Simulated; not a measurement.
Someone proposes this structure and relaxes it. CI3, start shape: T-shaped.

```xyz
4

C     -0.5183     0.0000     0.0000
I     -0.5183     0.0000     2.0732
I     -0.5183     0.0000    -2.0732
I      1.5549     0.0000     0.0000
```
Charge 0, spin multiplicity 2.

**Question.** Does this structure survive relaxation with PBE-D3(BJ)/def2-TZVP with def2 ECPs, unrestricted, and what comes out?

**Answer.** After 6 energy evaluations the energy has fallen by 69.0 kcal/mol and the intended bonds are there, in a shape that is trigonal planar. The end point (D3h): first-order saddle, 170i cm⁻¹. The lowest imaginary mode moves mainly C1.
Displaced along the imaginary mode, the structure relaxes by a further 0.67 kcal/mol and now the bonds are those of the previous point, in a shape that is pyramidal, angles summing to 353° (now against before: another conformation or arrangement). The end point (C3v): minimum.

Final distances C1–I2 2.089 Å, C1–I3 2.089 Å, C1–I4 2.089 Å; angles at C1 118, 118, 118°.

At the end point <S²> = 0.75. Spin–orbit coupling is left out, which matters for heavy atoms. Bonds are judged by distance (1.2 times the sum of covalent radii, 1.32 for bridging hydrogen, 1.5 where pieces are held stiffly; atoms across a flat four-ring of two O, N, S or halogen bridges, and doubly bridged s-block atoms, are not joined).
